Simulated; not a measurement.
Task: Fm23+, configuration [Xe] 4f14 5d9 (the NIST ground configuration). Calculated with a radial shooting solver on a logarithmic mesh with Libxc functionals: scalar-relativistic Kohn-Sham, LDA (Slater exchange, Perdew-Zunger correlation), spin-polarised, spherical densities, point nucleus; open shells are filled with parallel spins first (spin-orbit coupling, left out, can overturn this in heavy ions). Some entries of the table are withheld. Estimate them.

orbital,occ.,eigenvalue (hartree),r(max) (bohr),<1/r> (bohr^-1)
1s up,1,-5271.668,0.006893,144.9
1s down,1,-5271.667,0.006893,144.9
2s up,1,-1035.228,0.04217,34.14
2s down,1,-1035.217,0.04217,34.14
2p up,3,-834.1801,0.03709,26.90
2p down,3,-834.1698,0.03709,26.90
3s up,1,-283.3322,0.1202,12.45
3s down,1,-283.3257,0.1202,12.45
3p up,3,-228.6479,0.1253,10.45
3p down,3,-228.6411,0.1253,10.45
3d up,5,-187.6657,0.1029,9.594
3d down,5,-187.6564,0.1029,9.594
4s up,1,-90.20038,0.2662,5.469
4s down,1,-90.18929,0.2663,5.469
4p up,3,-72.36090,0.2891,4.682
4p down,3,-72.34990,0.2891,4.682
4d up,5,-56.72670,0.2912,4.229
4d down,5,-56.71406,0.2912,4.230
4f up,7,(1),0.2479,3.900
4f down,7,(2),0.2479,3.901
5s up,1,(3),0.5360,2.599
5s down,1,(4),0.5358,2.601
5p up,3,-29.38095,0.5961,2.246
5p down,3,-29.33628,0.5959,2.247
5d up,5,(5),0.6504,1.976
5d down,4,(6),0.6502,1.976

Result: 
(1) 4f up eigenvalue (hartree): -40.97873
(2) 4f down eigenvalue (hartree): -40.96598
(3) 5s up eigenvalue (hartree): -35.41615
(4) 5s down eigenvalue (hartree): -35.37582
(5) 5d up eigenvalue (hartree): -23.60185
(6) 5d down eigenvalue (hartree): -23.55657

Time and hardware: the run behind this took 0.31 s on one thread (processor not recorded).
